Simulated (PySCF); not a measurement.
In(F)3(AsH3) (AsF3H3In), SMILES [AsH3].[F][In]([F])[F] (of its parts, which are bonded in the computed structure), neutral, multiplicity 1.

The structure is a stationary point at B3LYP-D3(BJ)/def2-SVP. The structure was generated by enumeration; whether it is a known compound was not checked. The def2 effective core potentials stand for the cores of In; spin–orbit coupling is left out.

Method: B3LYP-D3(BJ)/def2-SVP run with PySCF 2.14.0.

Frequencies are harmonic and unscaled.

Modes within 1.5 cm⁻¹ of each other (mostly degenerate sets) share a row, with their intensities summed.

```json
[
 {"mode": "1–2", "ν (cm⁻¹)": "28", "IR (km/mol)": "0.0", "Raman (Å⁴/amu)": "0.8", "depolarisation": "0.75", "moving atoms (share of kinetic energy)": "F 78 %, As 10 %"},
 {"mode": "3", "ν (cm⁻¹)": "55", "IR (km/mol)": "0.0", "Raman (Å⁴/amu)": "0.0", "depolarisation": "–", "moving atoms (share of kinetic energy)": "H 98 %"},
 {"mode": "4–5", "ν (cm⁻¹)": "118", "IR (km/mol)": "44.4", "Raman (Å⁴/amu)": "1.8", "depolarisation": "0.75", "moving atoms (share of kinetic energy)": "F 87 %, In 13 %"},
 {"mode": "6", "ν (cm⁻¹)": "124", "IR (km/mol)": "8.2", "Raman (Å⁴/amu)": "2.4", "depolarisation": "0.23", "moving atoms (share of kinetic energy)": "As 55 %, F 39 %"},
 {"mode": "7", "ν (cm⁻¹)": "148", "IR (km/mol)": "97.1", "Raman (Å⁴/amu)": "0.2", "depolarisation": "0.17", "moving atoms (share of kinetic energy)": "In 50 %, F 39 %, As 10 %"},
 {"mode": "8–9", "ν (cm⁻¹)": "294", "IR (km/mol)": "3.2", "Raman (Å⁴/amu)": "5.6", "depolarisation": "0.75", "moving atoms (share of kinetic energy)": "H 91 %"},
 {"mode": "10", "ν (cm⁻¹)": "576", "IR (km/mol)": "20.7", "Raman (Å⁴/amu)": "16.5", "depolarisation": "0.00", "moving atoms (share of kinetic energy)": "F 99 %"},
 {"mode": "11–12", "ν (cm⁻¹)": "620", "IR (km/mol)": "122.9", "Raman (Å⁴/amu)": "5.5", "depolarisation": "0.75", "moving atoms (share of kinetic energy)": "F 81 %, In 19 %"},
 {"mode": "13", "ν (cm⁻¹)": "902", "IR (km/mol)": "89.9", "Raman (Å⁴/amu)": "11.0", "depolarisation": "0.64", "moving atoms (share of kinetic energy)": "H 96 %"},
 {"mode": "14–15", "ν (cm⁻¹)": "1010", "IR (km/mol)": "15.8", "Raman (Å⁴/amu)": "70.3", "depolarisation": "0.75", "moving atoms (share of kinetic energy)": "H 99 %"},
 {"mode": "16", "ν (cm⁻¹)": "2267", "IR (km/mol)": "34.3", "Raman (Å⁴/amu)": "316.0", "depolarisation": "0.00", "moving atoms (share of kinetic energy)": "H 99 %"},
 {"mode": "17–18", "ν (cm⁻¹)": "2292", "IR (km/mol)": "46.6", "Raman (Å⁴/amu)": "320.8", "depolarisation": "0.75", "moving atoms (share of kinetic energy)": "H 99 %"}
]
```
